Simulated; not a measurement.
`FC(F)C(F)COC(F)(F)F` and `FCOC(F)(F)F` differ in one atom or group.

PBE0-D4/def2-TZVP geometries, multiplicity 1. Each molecule was computed in one conformer, which needn't be the lowest.

```tsv
property	`FC(F)C(F)COC(F)(F)F`
HOMO energy (PBE0/def2-TZVPP) / eV	-9.79
LUMO energy (PBE0/def2-TZVPP) / eV	1.21
LUMO energy (B3LYP/def2-TZVPP) / eV	0.87
LUMO energy (ωB97M-V/def2-TZVPP) / eV	2.81
zero-point energy (PBE0-D4/def2-TZVP) / kJ/mol	242.3
size of the dipole moment (PBE/def2-TZVPP) / D	1.86
```

Task: Give the same properties after the change, and the shifts. (An estimate is asked.)

Result: Computed: 
```tsv
property	`FCOC(F)(F)F`	shift
HOMO energy (PBE0/def2-TZVPP) / eV	-10.35	-0.56
LUMO energy (PBE0/def2-TZVPP) / eV	1.58	0.37
LUMO energy (B3LYP/def2-TZVPP) / eV	1.18	0.31
LUMO energy (ωB97M-V/def2-TZVPP) / eV	3.10	0.29
zero-point energy (PBE0-D4/def2-TZVP) / kJ/mol	133.3	-109.0
size of the dipole moment (PBE/def2-TZVPP) / D	1.88	0.02
```

With PBE0 the HOMO falls by 0.56 eV and the LUMO rises by 0.37 eV, so the gap widens by about 0.93 eV. PBE moves the HOMO by -0.51 eV and ωB97M-V by -0.56 eV. The zero-point energy changes by -109.0 kJ/mol with -18 modes. Dipoles are sizes alone; their direction can turn.

Positive LUMOs are unbound, so they and the gaps depend on the basis.

B3LYP here is the variant with VWN-RPA as its local correlation; programs differ in this.

Wall times of runs on species here (9 to 15 atoms): PBE0-D4/def2-TZVPP single point (2 runs), 2.6 to 4.4 s each on 4 threads, plus one NVIDIA H100 GPU for one of the runs; PBE0-D4/def2-TZVP vibrational analysis (2 runs), 1.9 to 2.3 min each on 4 threads, plus one NVIDIA H100 GPU for one of the runs. They ran on AMD EPYC 7R13 or Arm Neoverse V1. The hosts and some GPUs were shared, and the program was a development build.
